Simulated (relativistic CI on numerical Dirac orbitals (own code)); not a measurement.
## Electric-dipole transitions in Fm³⁶⁺

Computed by Dirac-Coulomb-Breit CI, separate exchange-only KLI orbitals for each configuration, model QED (radiative potential, 1s self-energy scaled to tabulated hydrogen-like ionisation energies), unscaled Slater integrals (own radial code, finite nucleus).

CI space (outside the closed core [Kr] 4d10): 4f¹⁴5s²5p², 4f¹⁴5s5p³, 4f¹⁴5s²5p5d, 4f¹⁴5p⁴, 4f¹⁴5s²5d², 4f¹⁴5s5p²5d, 4f¹⁴5s²5p5f, 4f¹⁴5s²5p5g, 4f¹⁴5s5p²5f, 4f¹⁴5p²5d², 4f¹⁴5s²5f², 4f¹²5s²5p⁴, 4f¹³5s²5p³, 4f¹⁴5p³5d, 4f¹⁴5s5p5d², 4f¹⁴5s5p²5g, 4f¹⁴5s²5d5f, 4f¹³5s5p⁴, 4f¹⁴5s²5p6s, 4f¹⁴5s²5d6s, 4f¹⁴5s²5g², 4f¹⁴5p²5f², 4f¹⁴5s²5p6p, 4f¹⁴5p³5f, 4f¹⁴5s²5d5g, 4f¹⁴5s5p5d5f, 4f¹³5s5p³5d, 4f¹⁴5p³6s, 4f¹³5s²5p5d², 4f¹³5s²5p²5d, 4f¹⁴5s5p5d6s, 4f¹⁴5s²5f6s, 4f¹⁴5s5p²6s, 4f¹⁴5s²5p6d, 4f¹⁴5p²5g², 4f¹⁴5s²6s². Levels of other configurations are missing.

```
λ vac (nm)                  Lower                    Upper   A (s⁻¹)  E lower (10³ cm⁻¹)  E upper (10³ cm⁻¹)
    4.6061    4f¹³5s²5p³ ³F4 [35]  4f¹³5s²5p²5d ³F°4 [347]  2.57e+12              3486.3              5657.3
    4.6069    4f¹³5s²5p³ ³G5 [32]  4f¹³5s²5p²5d ³G°5 [332]  3.42e+12              3457.9              5628.5
    4.6214   4f¹⁴5s²5p5d ³F°2 [7]      4f¹⁴5s²5d² ³F2 [78]  2.10e+12              2021.0              4184.8
    4.6359    4f¹³5s²5p³ ³F3 [34]  4f¹³5s²5p²5d ³G°4 [334]  3.28e+12              3473.2              5630.3
    4.6364    4f¹³5s²5p³ ³G5 [32]  4f¹³5s²5p²5d ³F°4 [327]  2.92e+12              3457.9              5614.7
    4.6437    4f¹³5s²5p³ ³F4 [35]  4f¹³5s²5p²5d ³G°5 [339]  2.99e+12              3486.3              5639.7
    4.6454    4f¹³5s²5p³ ³G5 [32]  4f¹³5s²5p²5d ³H°6 [324]  2.96e+12              3457.9              5610.5
    4.6864     4f¹⁴5s5p³ ³D°1 [5]     4f¹⁴5s5p²5d ³F2 [62]  1.94e+12              1736.1              3870.0
    4.6930   4f¹⁴5s5p²5d ³D2 [17]   4f¹⁴5s5p5d² ³D°2 [169]  3.62e+12              2726.4              4857.2
    4.7034     4f¹⁴5s²5p² ³P0 [1]     4f¹⁴5s²5p5d ³D°1 [9]  3.27e+12                 0.0              2126.1
    4.7084     4f¹⁴5s²5p² ³P1 [2]    4f¹⁴5s²5p5d ³P°1 [24]  2.07e+12               968.7              3092.5
    4.7289    4f¹⁴5s5p³ ³D°3 [13]    4f¹⁴5s5p²5d ³F4 [151]  1.54e+12              2645.8              4760.5
    4.7358     4f¹⁴5s²5p² ³P1 [2]    4f¹⁴5s²5p5d ³D°2 [22]  1.22e+12               968.7              3080.2
    4.7391   4f¹⁴5s5p²5d ³D3 [20]   4f¹⁴5s5p5d² ³F°4 [199]  2.51e+12              2925.6              5035.7
    4.7416     4f¹⁴5s5p³ ³P°2 [4]     4f¹⁴5s5p²5d ³D2 [53]  2.40e+12              1646.7              3755.6
    4.7417  4f¹⁴5s²5p5d ³P°2 [10]      4f¹⁴5s²5d² ³P2 [86]  1.90e+12              2254.8              4363.8
    4.7611     4f¹⁴5s5p³ ³P°2 [4]     4f¹⁴5s5p²5d ³D3 [51]  2.13e+12              1646.7              3747.0
    4.7619   4f¹⁴5s5p²5d ³D3 [20]   4f¹⁴5s5p5d² ⁵D°3 [198]  2.57e+12              2925.6              5025.6
    4.7622     4f¹⁴5s²5p² ¹D2 [3]    4f¹⁴5s²5p5d ³F°3 [25]  2.19e+12               993.6              3093.5
    4.7630  4f¹⁴5s²5p5d ³F°3 [11]      4f¹⁴5s²5d² ¹G4 [85]  2.30e+12              2258.4              4357.9
    4.7635   4f¹⁴5s5p²5d ³F2 [21]   4f¹⁴5s5p5d² ³G°3 [203]  2.37e+12              2968.6              5067.8
    4.7736     4f¹⁴5s5p³ ³D°1 [5]     4f¹⁴5s5p²5d ³D1 [58]  2.52e+12              1736.1              3831.0
    4.7925     4f¹⁴5s²5p² ¹D2 [3]    4f¹⁴5s²5p5d ³D°2 [22]  1.57e+12               993.6              3080.2
    4.8010  4f¹⁴5s²5p5d ³F°3 [11]      4f¹⁴5s²5d² ³F3 [84]  1.38e+12              2258.4              4341.3
    4.8574   4f¹⁴5s²5p5d ³D°1 [9]      4f¹⁴5s²5d² ³F2 [78]  2.89e+12              2126.1              4184.8
    5.5959     4f¹⁴5s²5p² ³P2 [6]      4f¹⁴5s5p³ ¹P°1 [55]  1.76e+12              1982.1              3769.2
    5.6193  4f¹⁴5s²5p5d ³D°2 [22]    4f¹⁴5s5p²5d ³F3 [170]  1.48e+12              3080.2              4859.8
    5.6452  4f¹⁴5s²5p5d ³F°4 [26]    4f¹⁴5s5p²5d ³F4 [191]  1.49e+12              3200.2              4971.6
    5.6616  4f¹⁴5s²5p5d ³F°3 [25]    4f¹⁴5s5p²5d ³F3 [170]  1.77e+12              3093.5              4859.8
    5.6746   4f¹⁴5s²5p5d ³F°2 [7]     4f¹⁴5s5p²5d ³G3 [56]  1.89e+12              2021.0              3783.2
    5.7165     4f¹⁴5s²5p² ¹D2 [3]      4f¹⁴5s5p³ ³S°1 [19]  1.18e+12               993.6              2743.0
    5.7345   4f¹⁴5s²5p5d ³D°1 [9]     4f¹⁴5s5p²5d ³F2 [62]  1.72e+12              2126.1              3870.0
    5.7410     4f¹⁴5s²5p² ¹D2 [3]      4f¹⁴5s5p³ ¹D°2 [18]  1.45e+12               993.6              2735.5
    5.8318  4f¹⁴5s²5p5d ³F°3 [11]     4f¹⁴5s5p²5d ³F4 [70]  7.24e+11              2258.4              3973.1
    5.8575  4f¹⁴5s²5p5d ³P°2 [10]     4f¹⁴5s5p²5d ³D3 [68]  1.21e+12              2254.8              3962.0
    5.8901     4f¹⁴5s²5p² ³P2 [6]      4f¹⁴5s5p³ ³P°2 [48]  1.29e+12              1982.1              3679.9
    7.2276  4f¹⁴5s²5p5d ³F°4 [26]    4f¹⁴5s²5p5f ³G5 [118]  7.01e+11              3200.2              4583.8
    7.3483  4f¹⁴5s²5p5d ³D°3 [28]    4f¹⁴5s²5p5f ¹G4 [134]  9.89e+11              3312.8              4673.6
    7.5152     4f¹⁴5s²5p² ³P2 [6]    4f¹⁴5s²5p5d ³D°3 [28]  1.14e+12              1982.1              3312.8
    7.5343    4f¹⁴5s5p³ ³D°3 [13]     4f¹⁴5s5p²5d ³F4 [70]  6.48e+11              2645.8              3973.1
    7.5393  4f¹⁴5s²5p5d ³F°3 [11]     4f¹⁴5s²5p5f ³G4 [38]  4.06e+11              2258.4              3584.7
    7.7446    4f¹⁴5s5p³ ¹D°2 [18]     4f¹⁴5s5p²5d ¹F3 [74]  7.76e+11              2735.5              4026.7
    7.7751     4f¹⁴5s²5p² ³P1 [2]    4f¹⁴5s²5p5d ³P°2 [10]  4.80e+11               968.7              2254.8
    7.8188     4f¹⁴5s5p³ ³P°2 [4]     4f¹⁴5s5p²5d ³D3 [20]  4.15e+11              1646.7              2925.6
    7.9069     4f¹⁴5s²5p² ¹D2 [3]    4f¹⁴5s²5p5d ³F°3 [11]  4.09e+11               993.6              2258.4
```

Terms are leading LS components. Brackets give the number of a level in order of energy, since labels repeat. The list gives strong lines, with weight on those to low levels, without lines whose two gauges differ by over a factor of 2.5, among the lowest 400 of 3072 levels, so that lines to higher ones, which can be the strongest, are missing. Levels whose partners in the same complex of configurations lie outside the list can be far off, and so can their lines. Rates are taken at the computed energies, electric ones in the length gauge.

At this charge energies of transitions that change n are usually good to better than 1 %, and those within a shell (Δn = 0) to a few per cent.

Task: From the table, what is the radiative lifetime of 4f¹⁴5s²5d² ³F2?

Result: The listed rates from this level add up to about 4.99e+12 s⁻¹, 99 % of its decay; with all channels τ = 1.98e-13 s.

LS names give the leading component of a level, which can be under half, so a name can repeat, a term be missing and a line seem to break the LS rules.

The calculation behind this took 3.2 s on one thread (processor not recorded).
